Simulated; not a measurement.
Reaction (substitution at a C–B bond): `OBCF` + `[NH2][AlH2]` → `FC[NH][AlH2]` + `BO`

Program: an electronic-structure code. Geometries: PBE0-D4/def2-TZVP. ΔE: electronic, gas phase. CCSD(T)/CBS is the MP2 limit (def2-TZVPP, def2-QZVPP) plus CCSD(T) − MP2 in def2-TZVPP, frozen cores. This one scheme is used for every species. DFT in def2-TZVPP. HSE06 is defined as in plane-wave codes. Each species was taken in one conformer, which may not be the lowest.

```json
{"level": "PBE0-D4", "ΔE (kJ/mol)": "34.9", "difference from CCSD(T)/CBS": "-0.4"}
{"level": "HSE06-D4", "ΔE (kJ/mol)": "34.9", "difference from CCSD(T)/CBS": "-0.4"}
{"level": "ωB97X-V", "ΔE (kJ/mol)": "32.8", "difference from CCSD(T)/CBS": "-2.5"}
{"level": "r2SCAN", "ΔE (kJ/mol)": "36.6", "difference from CCSD(T)/CBS": "1.3"}
{"level": "HSE06", "ΔE (kJ/mol)": "36.0", "difference from CCSD(T)/CBS": "0.7"}
{"level": "MP2/def2-SVP", "ΔE (kJ/mol)": "23.0", "difference from CCSD(T)/CBS": "-12.3"}
{"level": "CCSD(T)/def2-SVP", "ΔE (kJ/mol)": "22.4", "difference from CCSD(T)/CBS": "-12.9"}
{"level": "MP2/def2-TZVPP", "ΔE (kJ/mol)": "31.5", "difference from CCSD(T)/CBS": "-3.8"}
{"level": "HF/def2-QZVPP", "ΔE (kJ/mol)": "33.5", "difference from CCSD(T)/CBS": "-1.8"}
{"level": "SCS-MP2/def2-QZVPP", "ΔE (kJ/mol)": "32.2", "difference from CCSD(T)/CBS": "-3.1"}
{"level": "CCSD(T)/CBS", "ΔE (kJ/mol)": "35.3", "difference from CCSD(T)/CBS": "0"}
```

Largest T1 diagnostic among the species: 0.014.

Leaving LDA and LC-ωPBE aside and taking each functional with its dispersion term where it has one, the values, not all of them listed here, spread over 8.8 kJ/mol, from revPBE-D4 to B97M-V. At CCSD(T), def2-SVP lies −12.9 kJ/mol from the extrapolated value and def2-TZVPP −3.2 kJ/mol.

CCSD(T)/CBS has its own doubt, a few kJ/mol and more with outer-core shells, so smaller differences from it don't rank the levels.

Wall times of runs on species here (5 to 9 atoms): HSE06-D4/def2-TZVPP single point, 0.86 s; revPBE-D4/def2-TZVPP single point (4 runs), 0.55 to 1.8 s each; LC-wPBE/def2-TZVPP single point (3 runs), 2 to 2.3 s each; B97M-V/def2-TZVPP single point (4 runs), 2.5 to 8.5 s each; CCSD(T)/def2-TZVPP single point (4 runs), 2.5 to 60 s each; PBE0-D4/def2-TZVP vibrational analysis (4 runs), 13 to 98 s each. They ran on 2 threads of Arm Neoverse V1 or Arm Neoverse V2 (where recorded). Some hosts were shared, so the times are rough. The program was a development build.
